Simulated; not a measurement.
Strength of the Ga–H bond: GaH2F → GaHF + H

Species: GaH2F `[F][GaH2]`, singlet; GaHF `[F][GaH]`, doublet; H atom, doublet. 

Shapes, held fixed at every level: PBE0-D4/def2-TZVP. Programs: an electronic-structure code. The zero-point and thermal change to 298 K, harmonic and unscaled (PBE0-D4/def2-TZVP), is -16.6 kJ/mol.

Estimate ΔH(298 K) of this reaction.

The highest level, CCSD(T)/def2-TZVPP, gives ΔH(298 K) = +335.8 kJ/mol; the levels span +250.9 to +335.8. The column of differences is taken from that level and isn't an error. Hartree–Fock misses the correlation of the pair that is broken and comes out low. No measured value is set beside it here. Open shells run unrestricted unless RO is named. Relativity is left out for Ga unless named. Correlated rows may include outer-core shells of Ga, which these sets cover unevenly. Core time is wall time times threads, on shared x86 and Arm servers, and rough.

```tsv
level	kind	ΔH(298 K) (kJ/mol)	less CCSD(T)/def2-TZVPP	core time (sum over the molecules)
HF/def2-TZVPP	Hartree–Fock	+250.9	-84.9	–
PBE-D4/def2-TZVPP	GGA	+311.1	-24.7	5.5 s
BHLYP-D4/def2-TZVPP	global hybrid	+327.7	-8.1	8.3 s
r2SCAN0-D4/def2-TZVPP	global hybrid	+321.1	-14.7	13 s
wB97M-V/def2-TZVPP	range-separated hybrid	+330.9	-4.9	22 s
MP2/def2-TZVPP	perturbation theory	+326.0	-9.8	–
CCSD(T)/def2-TZVPP	coupled cluster or CI	+335.8	0.0	25 s
```

Cost: 18 timed runs behind this (inputs of 3 to 12 atoms) needed 1.4 s to 7 min of wall time each (median 4.8 s), on 2 to 4 threads of Arm Neoverse V1 or Intel Xeon Platinum 8488C (where recorded). Of these: PBE-D4/def2-TZVPP single point (3 runs), 1.4 to 3 s each; CCSD(T)/def2-TZVPP single point (4 runs), 6 s to 7 min each. Each time covers all that its run computed. Some hosts were shared, so the times are rough. The program was a development build.
